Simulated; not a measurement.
The gradient vanishes at this geometry of AlI2, reached from a start meant as AlI2.

```xyz
3

Al    -0.7528    -1.2983     0.4178
I     -0.8097     0.9914    -1.2824
I      1.5625     0.3069     0.8647
```
Charge 0, spin multiplicity 2.

**Question.** Minimum or saddle, according to B3LYP (VWN5)/def2-TZVP with def2 ECPs, unrestricted as run?

**Answer.** Minimum. Harmonic wavenumbers (cm⁻¹): 103, 125, 229. Another start of this set ends 25.9 kcal/mol lower at this level (the intended structure, SMILES [I][Al][I]; C2v). At this point <S²> = 0.75.  Spin–orbit coupling is left out, which matters for heavy atoms.
